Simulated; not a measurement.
All-electron atom: Fr77+ in [He] 2s2 2p5 5s1 (not the ground configuration).

Calculated with a radial shooting solver on a logarithmic mesh with Libxc functionals: Dirac Kohn-Sham, BLYP, spin-unpolarised, spherical densities, finite nucleus; open shells fill j = l - 1/2 first; Fermi nuclear charge, rms radius 5.6951 fm.

Energy parts (eV):
part                      energy
total                 -415614.26
kinetic                524236.17
electron-nucleus      -959328.16
Hartree                 23825.81
exchange-correlation    -4348.07

Orbitals (lengths in bohr, moments of r in powers of bohr; r(max) is where P^2 peaks; r(90%) holds 90 % of the orbital's charge):
orbital,occ.,eigenvalue (eV),r(90%),<r>,r(max)
1s1/2,2,-109324.9,0.0272,0.01479,0.008948
2s1/2,2,-26063.91,0.0949,0.06036,0.05223
2p1/2,2,-25546.08,0.0823,0.04906,0.03765
2p3/2,3,-22503.70,0.0941,0.05816,0.04572
5s1/2,1,-3653.288,0.599,0.4319,0.4572

The highest occupied level is 5s1/2 at -3653.3 eV. The electron density at the nucleus is 3.946e+06 e/bohr^3. The density falls to 0.001 e/bohr^3 at r = 0.89 bohr.

Timing: the run behind this needed 0.07 s on one thread (processor not recorded).
